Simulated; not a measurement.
Geometry optimisation, RKS PBE0/def2-SVP.

The input (input.yaml):

```yaml
crystal:
  periodic: [false, false, false]
  atoms:
    - { symbol: "N", position_ang: [0.1773, 1.3341, -1.3896] }
    - { symbol: B, position_ang: [0.4601, 0.4737, -0.2251] }
    - { symbol: O, position_ang: [0.6198, -1.0005, -0.1489] }
    - { symbol: C, position_ang: [0.0757, -0.9917, 1.0659] }
    - { symbol: O, position_ang: [-0.143, 0.3502, 1.1164] }
    - { symbol: H, position_ang: [0.45464, 2.37243, -1.1024] }
    - { symbol: H, position_ang: [0.8107, 1.10091, -2.16536] }
    - { symbol: H, position_ang: [-0.9435, -1.5045, 1.0008] }
    - { symbol: H, position_ang: [0.6592, -1.3646, 1.9286] }
basis:
  gaussian: { orbitals: def2-SVP }
hamiltonian:
  xc: pbe0
relax:
  f_tol: 0.015
  max_steps: 40
```

Launched with:

```bash
$ dft run input.yaml --threads 1 --pin off --max-ram 2048MiB --backend cpu --events-out ev --progress --plain --runs-dir out
```

Where does it end, and by what steps?

It converged. After 5 steps the energy has fallen by 1.371 eV; N1 moved furthest, 0.37 Å.

```json
{"step": "0", "energy less start (eV)": "0.0000", "largest force component (eV/Å)": "4.036", "accepted": "yes"}
{"step": "1", "energy less start (eV)": "-0.9753", "largest force component (eV/Å)": "1.889", "accepted": "yes"}
{"step": "2", "energy less start (eV)": "-1.2656", "largest force component (eV/Å)": "1.892", "accepted": "yes"}
{"step": "3", "energy less start (eV)": "-1.3683", "largest force component (eV/Å)": "0.242", "accepted": "yes"}
{"step": "4", "energy less start (eV)": "-1.3712", "largest force component (eV/Å)": "0.070", "accepted": "yes"}
{"step": "5", "energy less start (eV)": "-1.3715", "largest force component (eV/Å)": "0.010", "accepted": "yes"}
```

```xyz
9
Properties=species:S:1:pos:R:3
N 0.507 1.334 -1.228
B 0.299 0.355 -0.259
O 0.521 -1.020 -0.277
C 0.017 -0.961 1.046
O -0.200 0.439 1.040
H 0.295 2.307 -1.067
H 0.884 1.119 -2.140
H -0.919 -1.534 1.168
H 0.766 -1.270 1.797
```

Whether the end is a true minimum wasn't checked by a vibrational analysis.

Run time: 26 s on 1 thread of Arm Neoverse V2 (shared host), peak memory 0.26 GiB.
